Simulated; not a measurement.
Program: an electronic-structure code.

C2H4FSi2, SMILES `F[SiH2]C#C[SiH2]` radical at its PBE0-D4/def2-TZVP geometry, where that method's forces vanish. Charge 0, multiplicity 2.

| atom | x (Å) | y (Å) | z (Å) |
| --- | --- | --- | --- |
| F1 | -2.194 | 1.682 | 1.378 |
| Si2 | -1.920 | 0.883 | 0.025 |
| C3 | -0.255 | 0.156 | 0.080 |
| C4 | 0.854 | -0.351 | 0.070 |
| Si5 | 2.517 | -1.031 | 0.213 |
| H6 | -2.006 | 1.839 | -1.100 |
| H7 | -2.927 | -0.193 | -0.088 |
| H8 | 3.429 | -0.471 | -0.812 |
| H9 | 2.503 | -2.513 | 0.234 |

Q: For each bond, give half the difference of the two atoms' forces along it (eV/Å; positive pushes the atoms apart) under PBE-D4, r2SCAN-D4, B3LYP-D4, ωB97M-V in def2-TZVPP. (Best estimate.)

A: The calculation gave: 
```json
{"bond": "F1–Si2", "length (Å)": "1.596", "PBE-D4": "0.56", "r2SCAN-D4": "0.06", "B3LYP-D4": "0.23", "ωB97M-V": "0.17"}
{"bond": "Si2–C3", "length (Å)": "1.817", "PBE-D4": "-0.67", "r2SCAN-D4": "-0.30", "B3LYP-D4": "0.00", "ωB97M-V": "0.36"}
{"bond": "Si2–H6", "length (Å)": "1.479", "PBE-D4": "0.04", "r2SCAN-D4": "-0.01", "B3LYP-D4": "-0.10", "ωB97M-V": "-0.20"}
{"bond": "Si2–H7", "length (Å)": "1.479", "PBE-D4": "0.04", "r2SCAN-D4": "-0.01", "B3LYP-D4": "-0.10", "ωB97M-V": "-0.20"}
{"bond": "C3–C4", "length (Å)": "1.219", "PBE-D4": "1.14", "r2SCAN-D4": "0.55", "B3LYP-D4": "-0.02", "ωB97M-V": "-0.54"}
{"bond": "C4–Si5", "length (Å)": "1.803", "PBE-D4": "-0.64", "r2SCAN-D4": "-0.34", "B3LYP-D4": "0.05", "ωB97M-V": "0.44"}
{"bond": "Si5–H8", "length (Å)": "1.482", "PBE-D4": "0.12", "r2SCAN-D4": "0.00", "B3LYP-D4": "-0.06", "ωB97M-V": "-0.16"}
{"bond": "Si5–H9", "length (Å)": "1.482", "PBE-D4": "0.12", "r2SCAN-D4": "0.00", "B3LYP-D4": "-0.06", "ωB97M-V": "-0.16"}
```

B3LYP here is the variant with VWN-RPA as its local correlation; programs differ in this.

Wall times of runs on this molecule (9 atoms): PBE-D4/def2-TZVPP single point, 1.2 s; PBE0-D4/def2-TZVPP single point, 1.9 s; r2SCAN-D4/def2-TZVPP single point, 2.3 s; B97M-V/def2-TZVPP single point, 3.6 s; PBE0-D4/def2-TZVP relaxation, 10 s; PBE0-D4/def2-TZVP vibrational analysis, 48 s. They ran on 4 threads of AMD EPYC 9R45. The hosts were shared, and the program was a development build.
